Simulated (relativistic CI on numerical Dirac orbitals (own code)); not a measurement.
## One change at a time: Ds⁴⁹⁺

Base calculation: Dirac-Coulomb-Breit CI, orbitals from a KLI potential per configuration, QED by a radiative potential, unscaled Slater integrals.

Configuration list (outside the closed core [Kr]): 4d¹⁰4f¹⁴5s, 4d¹⁰4f¹⁴5p, 4d¹⁰4f¹⁴5d, 4d¹⁰4f¹³5s², 4d¹⁰4f¹⁴5f, 4d¹⁰4f¹⁴5g, 4d¹⁰4f¹³5s5p, 4d⁹4f¹⁴5s², 4d¹⁰4f¹⁴6s, 4d¹⁰4f¹³5s5d, 4d¹⁰4f¹⁴6p, 4d¹⁰4f¹³5s5f, 4d⁹4f¹⁴5s5p, 4d¹⁰4f¹⁴6d, 4d¹⁰4f¹³5s6s, 4d¹⁰4f¹⁴6f, 4d¹⁰4f¹³5s5g. Double excitations out of closed p, d and f shells are left out; levels of such configurations are missing from the list, as are those of other unlisted configurations, and high levels can miss mixing partners.

The lowest level and the first level of each name with at least 55 % of one term (blank where a level has no safe partner in the second run):

```
               Level  Base (eV)  Shift (eV)
    4d¹⁰4f¹⁴5s ²S1/2      0.000       0.000
   4d¹⁰4f¹⁴5p ²P°1/2    108.867     -25.018
   4d¹⁰4f¹⁴5p ²P°3/2    356.172    -272.323
  4d¹⁰4f¹³5s² ²F°7/2    375.788    +393.184
  4d¹⁰4f¹³5s² ²F°5/2    409.732    +359.239
  4d¹⁰4f¹³5s5p ⁴G5/2    506.713    +333.793
    4d¹⁰4f¹⁴5d ²D3/2    521.211    -285.064
    4d¹⁰4f¹⁴5d ²D5/2    563.602    -327.455
 4d¹⁰4f¹³5s5p ⁴G11/2    721.662    +118.843
  4d¹⁰4f¹³5s5p ²D3/2    723.805    +118.728
  4d¹⁰4f¹³5s5p ⁴F9/2    725.650            
  4d¹⁰4f¹³5s5p ⁴D1/2    754.014     +84.716
  4d¹⁰4f¹³5s5p ⁴D3/2    756.307            
   4d¹⁰4f¹⁴5f ²F°5/2    762.899    -330.151
  4d¹⁰4f¹³5s5p ²F5/2    774.343            
   4d¹⁰4f¹⁴5f ²F°7/2    774.897    -342.148
 4d¹⁰4f¹³5s5d ⁴P°5/2    889.040    +104.878
    4d⁹4f¹⁴5s² ²D5/2    889.284            
    4d¹⁰4f¹⁴6s ²S1/2    907.233    -166.191
 4d¹⁰4f¹³5s5d ⁴H°7/2    926.126            
 4d¹⁰4f¹³5s5d ⁴G°5/2    932.089            
4d¹⁰4f¹³5s5d ⁴H°13/2    934.342     +63.666
```

At this charge energies of transitions that change n are usually good to better than 1 %, and those within a shell (Δn = 0) to a few per cent.

Question: One thing was changed in a second run, which moved the levels as shown. Which?
A. non-relativistic limit
B. QED terms removed
C. valence Slater integrals scaled by 0.9
D. configuration mixing switched off
E. Breit term removed

Answer: A. Non-relativistic limit. Without relativity the fine structure collapses and s electrons lose their extra binding.

LS names give the leading component of a level, which can be under half, so a name can repeat, a term be missing and a line seem to break the LS rules.

Run times: of two timed runs behind this, the shorter took 0.53 s of wall time and the longer 0.81 s, on one thread of AMD EPYC 9R45 (Zen 5). The hosts were shared with other jobs, which can slow a run.
